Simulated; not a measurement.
Reactions of Cl2GeH4Si, SMILES `Cl[SiH](Cl)[GeH3]`.

Computed with an electronic-structure code on PBE0-D4/def2-TZVP structures; ΔE is electronic, products minus reactants. CCSD(T)/CBS adds triple-zeta CCSD(T) − MP2 to the extrapolated MP2 energy (def2 sets, frozen cores). This one scheme is used for every species. Functionals use def2-TZVPP. B3LYP here is the variant with VWN-RPA as its local correlation; programs differ in this. Elements past krypton have def2 core potentials. For Ge, Y outer-core shells are correlated without core-valence functions, which leaves a few kJ/mol of doubt a bond. Scalar relativity is left out up to krypton. One conformer a species, not always the lowest.

```tsv
reaction	B3LYP-D4 (kJ/mol)	CCSD(T)/CBS(def2) (kJ/mol)
`Cl[SiH](Cl)[GeH3]` + NH₃ → `N[SiH](Cl)Cl` + GeH₄	-52	-52
`Cl[SiH](Cl)[GeH3]` + `[NH2][GeH2][Cl]` → `[Cl][GeH2][NH][SiH](Cl)Cl` + GeH₄	-59	-61
`Cl[SiH](Cl)[GeH3]` + NH₃ → `N[SiH](Cl)[GeH3]` + HCl	36	37
`Cl[SiH](Cl)[GeH3]` + `F[Si](F)(Cl)S[SiH2]Cl` → `F[Si](F)(Cl)[SiH](Cl)Cl` + `Cl[SiH2][S][GeH3]`	41	43
`Cl[SiH](Cl)[GeH3]` → `Cl[Si]Cl` + GeH₄	147	161
`Cl[SiH](Cl)[GeH3]` + `[SiH3]N[SiH3]` → `[SiH3][N]([SiH3])[GeH3]` + `Cl[SiH2]Cl`	7	0
`Cl[SiH](Cl)[GeH3]` + `CO[Si](S)(Cl)Cl` → `CO[SiH](Cl)[GeH3]` + `S[Si](Cl)(Cl)Cl`	22	22
`Cl[SiH](Cl)[GeH3]` + `FB1CO1` → `F[Si](Cl)(Cl)[GeH3]` + `B1CO1`	-22	-26
`Cl[SiH](Cl)[GeH3]` + `[OH][Y]([Cl])[Cl]` → `O[SiH](Cl)[GeH3]` + `[Cl][Y]([Cl])[Cl]`	-43	-44
`Cl[SiH](Cl)[GeH3]` + `[OH][GeH]([F])[GeH3]` → `[OH][GeH]([GeH3])[GeH3]` + `F[SiH](Cl)Cl`	-83	-88
```

Largest T1 diagnostic: 0.016, for `B1CO1`.

Wall-clock times of runs on species here (2 to 13 atoms): PBE0-D4/def2-TZVPP single point (27 runs), 0.2 to 28 s each on 2 to 4 threads, plus one NVIDIA H100 GPU for 4 of the runs; PBE0-D4/def2-TZVP vibrational analysis (18 runs), 1.5 s to 4 min each on 2 to 4 threads. They ran on various AMD EPYC, Arm Neoverse and Intel Xeon processors (where recorded). Some hosts and some GPUs were shared with other jobs. The program was a development build.
